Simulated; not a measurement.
Reaction (formal exchange of groups at a C–O bond): `C=CCOC(F)(F)F` + `CCCC` → `C=CCCCCC` + `OC(F)(F)F`

Gas-phase electronic energies from the program, PBE0-D4/def2-TZVP geometries. CBS: MP2 limit from def2 TZ/QZ plus the TZ coupled-cluster correction, frozen cores. Functionals use def2-TZVPP. B3LYP here is the variant with VWN-RPA as its local correlation; programs differ in this. Each species was taken in one conformer, which may not be the lowest.

```
             level  ΔE (kJ/mol)  difference from CCSD(T)/CBS
         r2SCAN-D4        -33.7                          6.1
           ωB97M-V        -36.4                          3.4
            B2PLYP        -30.9                          8.9
            r2SCAN        -31.7                          8.1
             B3LYP        -23.3                         16.5
    MP2/def2-TZVPP        -47.2                         -7.4
SCS-MP2/def2-TZVPP        -40.0                         -0.2
   CCSD/def2-TZVPP        -38.2                          1.6
CCSD(T)/def2-TZVPP        -39.4                          0.4
    MP2/def2-QZVPP        -47.4                         -7.6
       CCSD(T)/CBS        -39.8                            0
```

Largest T1 diagnostic among the species: 0.012.

The D4 term adds −8.4 kJ/mol with B3LYP and −5.1 kJ/mol with PBE0; it sums over pairs of atoms, weighted by their polarisabilities, and B3LYP, whose exchange is more repulsive, gets the larger term. In def2-TZVPP, CCSD(T) changes the Hartree–Fock value by −17.4 kJ/mol (the triples alone add −1.2 kJ/mol) and MP2 changes it by −25.3 kJ/mol.

CCSD(T)/CBS has its own doubt, a few kJ/mol and more with outer-core shells, so smaller differences from it don't rank the levels.

Wall-clock times of runs on species here (6 to 21 atoms): PBE0-D4/def2-TZVPP single point (4 runs), 1.6 to 10 s each on 2 threads, plus one NVIDIA H100 GPU for 2 of the runs; PBE0-D4/def2-TZVP vibrational analysis (2 runs), 60 s to 3.1 min each on 2 threads. The processor was AMD EPYC 7R13 (where recorded). Some hosts and some GPUs were shared with other jobs. The program was a development build.
